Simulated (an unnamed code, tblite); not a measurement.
Two members of one family (Tetrapyrazinoporphyrazine complexes), computed with the unnamed code in the gas phase. HOMO and LUMO are taken over both spins. Binding counts from free atoms in the multiplicity of their measured ground term, without zero-point energy. Singlets are spin-restricted. Names give formal oxidation states. The structures are stationary points that may keep the symmetry of their start. Remarks come from the PBE and PBE0 runs and from stability tests at other levels; not every state was tested.

First: Ni tetrapyrazinoporphyrazine (singlet, charge 0, r2SCAN-D4/def2-SVP geometry).

Cartesian coordinates in Å:
```
C -0.4992 6.0669 1.9379
C -0.0863 6.3587 0.6142
N 0.1782 5.4184 -0.2937
C 0.0144 4.1808 0.1750
C -0.3939 3.8923 1.4837
N -0.6613 4.8251 2.3976
C -0.4501 2.4406 1.5894
N -0.8034 1.8374 2.6976
C -0.8471 0.5295 2.7728
N -0.5535 -0.3927 1.7848
C -0.7390 -1.6517 2.3265
N -0.5751 -2.8146 1.7448
C -0.1908 -2.8984 0.4958
N 0.0927 -1.8679 -0.3820
C 0.4554 -2.4402 -1.5877
N 0.8021 -1.8369 -2.6981
C 0.8438 -0.5290 -2.7738
N 0.5560 0.3932 -1.7840
C 0.7405 1.6521 -2.3261
N 0.5807 2.8151 -1.7440
C 0.1990 2.8988 -0.4932
N -0.0874 1.8682 0.3837
C 1.1624 1.5337 -3.7156
N 1.4473 2.4860 -4.6050
C 1.8020 1.9988 -5.7943
C 1.8668 0.6121 -6.0787
N 1.5792 -0.3333 -5.1833
C 1.2265 0.1627 -3.9967
C 0.4030 -3.8920 -1.4809
N 0.6696 -4.8257 -2.3953
C 0.5113 -6.0666 -1.9342
C 0.1012 -6.3585 -0.6096
N -0.1643 -5.4182 0.2980
C -0.0024 -4.1805 -0.1713
C -1.1675 -1.5341 3.7138
N -1.4569 -2.4861 4.6008
C -1.8186 -1.9991 5.7889
C -1.8865 -0.6126 6.0734
N -1.5960 0.3329 5.1789
C -1.2357 -0.1633 3.9947
H -0.7010 6.8879 2.6365
H 0.0264 7.4027 0.2986
H 2.0506 2.7258 -6.5768
H 2.1650 0.2777 -7.0803
H 0.7138 -6.8888 -2.6317
H -0.0106 -7.4025 -0.2937
H -2.0710 -2.7260 6.5703
H -2.1920 -0.2787 7.0716
Ni 0.0016 0.0001 0.0010
```

| level | HOMO (eV) | LUMO (eV) | gap (eV) | binding per atom (eV) |
| --- | --- | --- | --- | --- |
| PBE-D4/def2-SVP | -5.76 | -4.06 | 1.70 | 6.08 |
| B3LYP-D4/6-31G | -6.19 | -3.64 | 2.55 | 5.30 |
| PBE0-D4/def2-SVP | -6.25 | -3.60 | 2.65 | 5.80 |

Metal–donor distances: 4 × N 1.91 Å. The relaxed triplet lies at 1.26 eV (PBE0-D4/def2-TZVP) to 1.56 eV (LDA (SPW92)/def2-TZVP) from the singlet. Remarks: restricted SCF unstable in HF, spin-contaminated (⟨S²⟩ up to 2.15) (triplet).

Second: CrCl tetrapyrazinoporphyrazine (quartet, charge 0, r2SCAN-D4/def2-SVP geometry).

```xyz
50

C    -4.0684   -4.8831    0.9970
C    -3.5924   -5.3314   -0.2590
N    -2.6849   -4.6681   -0.9754
C    -2.2664   -3.5469   -0.3890
C    -2.7401   -3.1008    0.8608
N    -3.6529   -3.7577    1.5774
C    -2.0488   -1.8493    1.1530
N    -2.2425   -1.1450    2.2493
C    -1.6285   -0.0097    2.5089
N    -0.6962    0.6466    1.7299
C    -0.2951    1.8034    2.3680
N     0.5803    2.6946    1.9502
C     1.2269    2.6051    0.8072
N     1.1335    1.6099   -0.1446
C     1.9850    1.8922   -1.1933
N     2.1851    1.1837   -2.2846
C     1.5673    0.0509   -2.5464
N     0.6306   -0.6011   -1.7707
C     0.2346   -1.7614   -2.4057
N    -0.6375   -2.6550   -1.9868
C    -1.2910   -2.5619   -0.8466
N    -1.1996   -1.5642    0.1024
C     0.9488   -1.8597   -3.6755
N     0.8824   -2.7984   -4.6193
C     1.6885   -2.5624   -5.6550
C     2.5260   -1.4241   -5.7439
N     2.5845   -0.4847   -4.8000
C     1.7817   -0.7267   -3.7631
C     2.6619    3.1549   -0.9094
N     3.5594    3.8224   -1.6356
C     3.9698    4.9513   -1.0584
C     3.4938    5.3996    0.1976
N     2.5913    4.7327    0.9172
C     2.1886    3.6006    0.3395
C    -1.0203    1.9093    3.6310
N    -0.9657    2.8560    4.5675
C    -1.7733    2.6211    5.6023
C    -2.6110    1.4816    5.6904
N    -2.6673    0.5407    4.7479
C    -1.8532    0.7762    3.7186
H    -4.8185   -5.4762    1.5359
H    -3.9771   -6.2667   -0.6839
H     1.6850   -3.2992   -6.4681
H     3.1658   -1.2873   -6.6244
H     4.7127    5.5481   -1.6013
H     3.8711    6.3399    0.6179
H    -1.7754    3.3605    6.4123
H    -3.2550    1.3489    6.5689
Cr    0.1494   -0.1031    0.0934
Cl    1.7569   -1.2060    1.0956
```

**Question.** Estimate how these quantities change from the first to the second (second minus first).

**Answer.** 
| level | Δ HOMO (eV) | Δ LUMO (eV) | Δ gap (eV) | Δ binding per atom (eV) |
| --- | --- | --- | --- | --- |
| PBE-D4/def2-SVP | 0.04 | -0.40 | -0.43 | -0.08 |
| B3LYP-D4/6-31G | -0.14 | -0.41 | -0.27 | -0.02 |
| PBE0-D4/def2-SVP | -0.11 | -0.35 | -0.24 | -0.07 |

Metal–donor distances: 4 × N 1.99 Å, 1 × Cl 2.19 Å. Remarks: spin-contaminated (⟨S²⟩ up to 1.77) (doublet).

Run times on AMD EPYC 7R13: B3LYP-D4/6-31G single point in the unnamed code (3 runs, 49 to 50 atoms), 10 to 39 s each on one NVIDIA H100 GPU, with 2 to 4 threads; PBE-D4/def2-SVP single point in the unnamed code (2 runs, 49 to 50 atoms), 11 to 13 s each on one NVIDIA H100 GPU, with 2 to 4 threads; PBE0-D4/def2-SVP single point in the unnamed code (3 runs, 49 to 50 atoms), 11 to 16 s each on one NVIDIA H100 GPU, with 2 to 4 threads; PBE-D4/def2-TZVP single point in the unnamed code (4 runs, 49 atoms), 25 to 39 s each on one NVIDIA H100 GPU, with 4 threads; PBE0-D4/def2-TZVP single point in the unnamed code (4 runs, 49 atoms), 18 to 70 s each on one NVIDIA H100 GPU, with 4 threads; r2SCAN-D4/def2-SVP relaxation in the unnamed code (2 runs, 49 to 50 atoms), 80 to 94 s each on one NVIDIA H100 GPU, with 2 to 4 threads. This isn't a like-for-like benchmark. The hosts and some GPUs were shared, and the unnamed code was a development build.
